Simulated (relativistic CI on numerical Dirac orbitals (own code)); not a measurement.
Radial Dirac CI calculation of La XLV.

Command:

```sh
python run_levels.py task.json out
```

Input:

```
atom La  Z=57  charge=44  electrons=13
nucleus A=139  rms_radius_fm=6.3115
hamiltonian dirac-coulomb  breit=on  qed=on  c_scale=1
orbitals kli  potential=per-configuration
slater_scale 1
correlation none
mixing on
grid step=0.0125 r_max=2.9
scf mixing=0.4 start=green max_iterations=150 tolerance=1e-06 node_fill=0.05
configurations
  [Ne] 3s2 3p
  [Ne] 3s 3p2
  [Ne] 3s2 3d
  [Ne] 3p3
  [Ne] 3s 3p 3d
end
```

Output:

```
SCF 1: [Ne] 3s2 3p
 iter      energy (Ha)   residual   last orbital (Ha)
    1     -6633.927241   4.20e+00   -157.19864
    2     -6650.243178   2.49e+00   -143.38627
    3     -6658.880911   5.79e-02   -125.46068
    4     -6658.884389   1.62e-02   -125.42318
    5     -6658.885468   2.27e-04   -125.30099
    6     -6658.885477   4.22e-05   -125.30164
    7     -6658.885479   8.22e-07   -125.30178
SCF 2: [Ne] 3s 3p2
 iter      energy (Ha)   residual   last orbital (Ha)
    1     -6626.539780   4.24e+00   -157.19864
    2     -6643.331766   2.50e+00   -143.23600
    3     -6652.182170   5.78e-02   -125.15671
    4     -6652.186525   2.07e-02   -125.12728
    5     -6652.188064   2.82e-04   -125.00205
    6     -6652.188056   1.14e-05   -125.00345
    7     -6652.188056   1.35e-06   -125.00336
    8     -6652.188056   3.43e-09   -125.00336
SCF 3: [Ne] 3s2 3d
 iter      energy (Ha)   residual   last orbital (Ha)
    1     -6625.217316   4.23e+00   -154.49570
    2     -6642.144470   2.50e+00   -138.80888
    3     -6651.081944   5.72e-02   -118.73270
    4     -6651.086433   2.00e-02   -118.65830
    5     -6651.087900   5.18e-04   -118.49969
    6     -6651.087932   5.56e-05   -118.50489
    7     -6651.087935   1.21e-06   -118.50502
    8     -6651.087935   2.63e-08   -118.50501
SCF 4: [Ne] 3p3
 iter      energy (Ha)   residual   last orbital (Ha)
    1     -6618.453690   4.27e+00   -157.19864
    2     -6635.766178   2.52e+00   -143.08932
    3     -6644.853366   5.88e-02   -124.85949
    4     -6644.859011   2.21e-02   -124.83937
    5     -6644.860507   3.81e-04   -124.70466
      ... 3 steps not shown
SCF 5: [Ne] 3s 3p 3d
 iter      energy (Ha)   residual   last orbital (Ha)
    1     -6618.109549   4.25e+00   -154.49570
    2     -6635.512085   2.51e+00   -138.77317
    3     -6644.649144   6.10e-02   -118.67151
    4     -6644.656964   1.95e-02   -118.61934
    5     -6644.658083   3.49e-04   -118.46693
    6     -6644.658094   3.24e-05   -118.46989
    7     -6644.658095   1.53e-06   -118.47006
    8     -6644.658095   1.14e-08   -118.47005
orbital energies (Ha): 1s -1531.6986  2s -330.2447  2p1/2 -318.8836  2p3/2 -303.1969  3s -133.4074  3p1/2 -129.3337  3p3/2 -125.3018
configuration averages (Ha): Dirac-Coulomb, Breit, QED
  3s2 3p                       -6658.885479    5.823758    4.628934
  3s 3p2                       -6652.188056    5.844345    4.565649
  3s2 3d                       -6651.087935    5.760074    4.623099
  3p3                          -6644.860498    5.867577    4.502432
  3s 3p 3d                     -6644.658095    5.779826    4.559930
levels: no., configuration, term, J, E (cm-1), weight
   1 3s2 3p                 2P*  1/2              0.0  0.99
   2 3s2 3p                 2P*  3/2         856969.0  0.98
   3 3s 3p2                 4P   1/2         902924.6  0.64
   4 3s 3p2                 4P   3/2        1595297.4  0.92
   5 3s 3p2                 2D   5/2        1701510.6  0.52
   6 3s 3p2                 2D   3/2        1850375.2  0.61
   7 3s 3p2                 2P   1/2        1925409.9  0.72
   8 3s2 3d                 2D   3/2        2239754.8  0.84
   9 3s2 3d                 2D   5/2        2342240.8  0.74
  10 3s 3p2                 2D   5/2        2599155.5  0.43
  11 3p3                    2P*  3/2        2733710.8  0.33
  12 3s 3p2                 2S   1/2        2784880.4  0.70
  13 3s 3p2                 2P   3/2        2836800.8  0.68
  14 3s 3p 3d               4F*  3/2        2839934.4  0.76
lowest total energy -6651.211670 Ha
end: converged
```

Against the reference input this run has: nuclear radius 6.3115 fm, SCF tolerance 1e-06. The reference run ends at -6651.436024 Ha with Breit and QED terms. With a changed speed of light or nuclear radius the levels are not those of the real ion, and the QED model is not rescaled.

Run time about 0.18 s of CPU on one thread of Neoverse-N1 (shared host).
